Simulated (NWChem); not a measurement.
All runs are NWChem calculations. System: C₂H₄O₂Si, charge 0, spin multiplicity 1, at a geometry optimised with B3LYP/def2-SVP. The structure started from a generated list of species. Level: G0W0@PBE0/def2-TZVP, RI basis def2-tzvp-rifit.

Part of the output:

```
             Northwest Computational Chemistry Package (NWChem) 7.3.0
             --------------------------------------------------------

                                NWChem Input Module
                                -------------------

 Scaling coordinates for geometry "geometry" by  1.889725989
 (inverse scale =  0.529177249)

 Turning off AUTOSYM since
 SYMMETRY directive was detected!

                             Geometry "geometry" -> ""
                             -------------------------

 Output coordinates in angstroms (scale by  1.889725989 to convert to a.u.)

  No.       Tag          Charge          X              Y              Z
 ---- ---------------- ---------- -------------- -------------- --------------
    1 C                    6.0000    -0.67081800     0.00000000    -1.26968100
    2 C                    6.0000     0.67081800     0.00000000    -1.26968100
    3 O                    8.0000     1.25594800     0.00000000    -0.01472700
    4 Si                  14.0000     0.00000000     0.00000000     1.12719500
    5 O                    8.0000    -1.25594800     0.00000000    -0.01472700
    6 H                    1.0000    -1.34449400     0.00000000    -2.12549300
    7 H                    1.0000     1.34449400     0.00000000    -2.12549300
    8 H                    1.0000     0.00000000    -1.22179000     1.97103100
    9 H                    1.0000     0.00000000     1.22179000     1.97103100

 Effective nuclear repulsion energy (a.u.)     232.3474604542

            Nuclear Dipole moment (a.u.)
            ----------------------------
        X                 Y               Z
 ---------------- ---------------- ----------------
     0.0000000000     0.0000000000     0.0000037795

      Symmetry information
      --------------------

 Group name             C2v
 Group number             16
 Group order               4
 No. of unique centers     5

      Symmetry unique atoms

     1    3    4    6    8


 Summary of "ao basis" -> "" (spherical)
 ------------------------------------------------------------------------------
       Tag                 Description            Shells   Functions and Types
 ---------------- ------------------------------  ------  ---------------------
 *                         def2-tzvp                  on all atoms

 new library libraries.bse/

 Summary of "ri basis" -> "" (spherical)
 ------------------------------------------------------------------------------
       Tag                 Description            Shells   Functions and Types
 ---------------- ------------------------------  ------  ---------------------
 *                      def2-tzvp-rifit               on all atoms

                                 NWChem DFT Module
                                 -----------------

 Summary of "ao basis" -> "ao basis" (spherical)
 ------------------------------------------------------------------------------
       Tag                 Description            Shells   Functions and Types
 ---------------- ------------------------------  ------  ---------------------
 C                         def2-tzvp                11       31   5s3p2d1f
 O                         def2-tzvp                11       31   5s3p2d1f
 Si                        def2-tzvp                13       37   5s5p2d1f
 H                         def2-tzvp                 4        6   3s1p

 Summary of "ao basis" -> "ao basis" (spherical)
 ------------------------------------------------------------------------------
       Tag                 Description            Shells   Functions and Types
 ---------------- ------------------------------  ------  ---------------------
 C                         def2-tzvp                11       31   5s3p2d1f
 O                         def2-tzvp                11       31   5s3p2d1f
 Si                        def2-tzvp                13       37   5s5p2d1f
 H                         def2-tzvp                 4        6   3s1p

      Symmetry analysis of basis
      --------------------------

        a1         68
        a2         25
        b1         57
        b2         35

            General Information
            -------------------
          SCF calculation type: DFT
[...]
  ----- ------------  ---------------      ----- ------------  ---------------
    68      0.320655  3 O  px               136      0.320655  5 O  px
    71      0.273745  3 O  px               139      0.273745  5 O  px
    74      0.165596  3 O  px               142      0.165596  5 O  px
   108     -0.125569  4 Si px                 4      0.090084  1 C  s
    35     -0.090084  2 C  s                 67      0.079604  3 O  s

 Vector   22  Occ=2.000000D+00  E=-3.635471D-01  Symmetry=b2
              MO Center=  9.4D-15,  3.2D-15,  1.2D+00, r^2= 3.2D+00
   Bfn.  Coefficient  Atom+Function         Bfn.  Coefficient  Atom+Function
  ----- ------------  ---------------      ----- ------------  ---------------
   109      0.260723  4 Si py               175     -0.213451  8 H  s
   181      0.213451  9 H  s                176     -0.138230  8 H  s
   182      0.138230  9 H  s                174     -0.132218  8 H  s
   180      0.132218  9 H  s                  7     -0.116983  1 C  py
    38     -0.116983  2 C  py               106      0.107147  4 Si py

 Vector   23  Occ=2.000000D+00  E=-2.277386D-01  Symmetry=b2
              MO Center=  1.6D-15, -7.4D-16, -7.2D-01, r^2= 2.6D+00
   Bfn.  Coefficient  Atom+Function         Bfn.  Coefficient  Atom+Function
  ----- ------------  ---------------      ----- ------------  ---------------
     7      0.244995  1 C  py                38      0.244995  2 C  py
    10      0.228721  1 C  py                41      0.228721  2 C  py
    69     -0.214970  3 O  py               137     -0.214970  5 O  py
    72     -0.186347  3 O  py               140     -0.186347  5 O  py
    75     -0.165245  3 O  py               143     -0.165245  5 O  py

 Vector   24  Occ=0.000000D+00  E=-4.112302D-03  Symmetry=b1
              MO Center= -6.9D-15,  3.6D-15,  1.5D+00, r^2= 3.9D+00
   Bfn.  Coefficient  Atom+Function         Bfn.  Coefficient  Atom+Function
  ----- ------------  ---------------      ----- ------------  ---------------
   111      0.980718  4 Si px                 5      0.840873  1 C  s
    36     -0.840873  2 C  s                 14      0.515193  1 C  pz
    45     -0.515193  2 C  pz                12      0.439746  1 C  px
    43      0.439746  2 C  px               164      0.420723  6 H  s
   170     -0.420723  7 H  s                108      0.326539  4 Si px

 Vector   25  Occ=0.000000D+00  E= 3.038076D-02  Symmetry=a2
              MO Center= -3.8D-15, -2.1D-15, -1.2D+00, r^2= 2.6D+00
   Bfn.  Coefficient  Atom+Function         Bfn.  Coefficient  Atom+Function
  ----- ------------  ---------------      ----- ------------  ---------------
    13      0.649418  1 C  py                44     -0.649418  2 C  py
     7      0.307869  1 C  py                38     -0.307869  2 C  py
    10      0.301551  1 C  py                41     -0.301551  2 C  py
    75      0.193088  3 O  py               143     -0.193088  5 O  py
    69      0.125103  3 O  py               137     -0.125103  5 O  py

 Vector   26  Occ=0.000000D+00  E= 3.338434D-02  Symmetry=a1
              MO Center=  4.6D-14, -4.4D-15,  1.3D+00, r^2= 4.9D+00
   Bfn.  Coefficient  Atom+Function         Bfn.  Coefficient  Atom+Function
  ----- ------------  ---------------      ----- ------------  ---------------
   113      1.797124  4 Si pz                67      0.662249  3 O  s
   135      0.662249  5 O  s                176     -0.591606  8 H  s
   182     -0.591606  9 H  s                 98     -0.531499  4 Si s
   110      0.323091  4 Si pz                12      0.231351  1 C  px
    43     -0.231351  2 C  px               164      0.209456  6 H  s

 center of mass
 --------------
 x =   0.00000000 y =   0.00000000 z =   0.00602699

 moments of inertia (a.u.)
 ------------------
         336.353476415943           0.000000000000           0.000000000000
           0.000000000000         557.386472425742           0.000000000000
           0.000000000000           0.000000000000         242.522971618397

     Multipole analysis of the density
     ---------------------------------

     L   x y z        total         alpha         beta         nuclear
     -   - - -        -----         -----         ----         -------
     0   0 0 0     -0.000000    -23.000000    -23.000000     46.000000

     1   1 0 0      0.000000      0.000000      0.000000      0.000000
     1   0 1 0      0.000000      0.000000      0.000000      0.000000
     1   0 0 1      0.009731      0.004864      0.004864      0.000004

     2   2 0 0    -28.603854    -75.463145    -75.463145    122.322436
     2   1 1 0     -0.000000     -0.000000     -0.000000      0.000000
     2   1 0 1     -0.000000     -0.000000     -0.000000      0.000000
     2   0 2 0    -27.999352    -19.330457    -19.330457     10.661561
     2   0 1 1     -0.000000     -0.000000     -0.000000      0.000000
     2   0 0 2    -22.651611   -107.640759   -107.640759    192.629907

 Task  times  cpu:       74.0s     wall:       74.0s

                                NWChem Input Module
                                -------------------

                                 NWChem GW Module
                                 ----------------

                             ***********************
                             ***        GW       ***
                             ***********************

 Summary of "ri basis" -> "ri basis" (spherical)
 ------------------------------------------------------------------------------
       Tag                 Description            Shells   Functions and Types
 ---------------- ------------------------------  ------  ---------------------
 C                      def2-tzvp-rifit             22       76   8s6p4d3f1g
 O                      def2-tzvp-rifit             22       76   8s6p4d3f1g
 Si                     def2-tzvp-rifit             29      113   9s7p6d5f2g
 H                      def2-tzvp-rifit              7       15   4s2p1d

                 Memory Information
                 ------------------
          Available GA per process is          1699.7 MBs
          Available stack per process is        700.0 MBs
          Available heap per process is           0.0 MBs

          Peak memory in Initialization
              Peak GA per process is                 18.9 MBs
              Peak stack per process is               0.4 MBs
              Peak heap per process is               19.5 MBs
              Memory not in MA per process            0.0 MBs

          Peak memory in CDGW Calculation
              Peak GA per process is                 22.5 MBs
              Peak stack per process is               3.5 MBs
              Peak heap per process is                3.9 MBs
              Memory not in MA per process            0.0 MBs

          Computing 2-center integrals
          Computing Inverse Cholesky factor
          Computing 3-center integrals
          Computing Vxc

          Computing Sigma_x
          Computing W(iw) on the imaginary grid
          Solving quasiparticle equations

                  Alpha Orbitals
          State     Energy (eV)     Error (eV)
          -----------------------------------
@GW        20        -12.414           0.001
@GW        21        -12.229           0.004
@GW        22        -12.385           0.002
@GW        23         -8.320           0.002
@GW        24          1.861           0.003
@GW        25          3.038           0.005

     GW Timing Statistics
   ------------------------
   Init.   :          0.3s
     ERIs  :          8.5s
     Distr.:          0.1s
     Vxc   :          9.3s
   Vmo     :          0.0s
   iW      :         12.4s
   I_n     :          0.0s
   R_n     :          2.2s
   GW total:         32.8s

 Task  times  cpu:       32.8s     wall:       32.8s

 Total times  cpu:      106.8s     wall:      106.8s
```

### Question
Write an NWChem input that would produce this output.

### Answer
This is not unique; one that fits is 
```
start mol
memory heap 200 mb stack 700 mb global 1700 mb
geometry units angstroms nocenter noautoz
  C     -0.670818     0.000000    -1.269681
  C      0.670818     0.000000    -1.269681
  O      1.255948     0.000000    -0.014727
  Si     0.000000     0.000000     1.127195
  O     -1.255948     0.000000    -0.014727
  H     -1.344494     0.000000    -2.125493
  H      1.344494     0.000000    -2.125493
  H      0.000000    -1.221790     1.971031
  H      0.000000     1.221790     1.971031
  symmetry group C2v
end
basis spherical
  * library def2-tzvp
end
basis "ri basis" bse spherical
  * library def2-tzvp-rifit
end
dft
  xc pbe0
  iterations 100
  direct
  tolerances tight
end
task dft energy
gw
  method cdgw
  states alpha occ 4 vir 2
end
task dft gw
```
